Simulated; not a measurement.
Reactions of `COCC=N`.

Calculated with an electronic-structure code (gas phase, PBE0-D4/def2-TZVP geometries, no zero-point term in ΔE). CBS: MP2 limit from def2 TZ/QZ plus the TZ coupled-cluster correction, frozen cores. This one scheme is used for every species, atoms too. Open shells (•) are unrestricted, without spin–orbit coupling. Spin–orbit coupling would lower the free atoms: a little for C, O. def2 core potentials past Kr. For Br, I outer-core shells are correlated without core-valence functions, so the limit isn't a true one: a few kJ/mol of doubt a bond, and 10 to 20 or more in all where bonds break to atoms. Scalar relativity is left out up to krypton. Each species was taken in one conformer, which may not be the lowest.

(1) Order these by ΔE at CCSD(T)/CBS, lowest first. (An estimate is asked.)
A. `COCC=N` + `NC=O` → `N=CC(N)=O` + `COC`
B. `COCC=N` → 3 C• + 7 H• + N• + O•
C. `COCC=N` + `N[Si]S` → `CS[Si]N` + `N=CCO`
D. `COCC=N` + `O[Si](O)([SiH3])Br` → `CO[Si](O)([SiH3])Br` + `N=CCO`
E. `COCC=N` + HI → `COCI` + `C=N`
F. `COCC=N` + H–F → `N=CF` + `COC`
G. `COCC=N` → `CC(N)C=O`

Largest T1 diagnostic: 0.016, for `NC=O`.

Answers

(1) G (-82.5 kJ/mol), C (-47.2 kJ/mol), A (-24.2 kJ/mol), D (-7.3 kJ/mol), E (+7.5 kJ/mol), F (+20.6 kJ/mol), B (+4679.7 kJ/mol).

Wall times of runs on species here: PBE0-D4/def2-TZVP vibrational analysis (13 runs), 1.2 s to 1.9 min each. They ran on 2 to 4 threads of various AMD EPYC, Arm Neoverse and Intel Xeon processors (where recorded). Some shared hosts; development build.
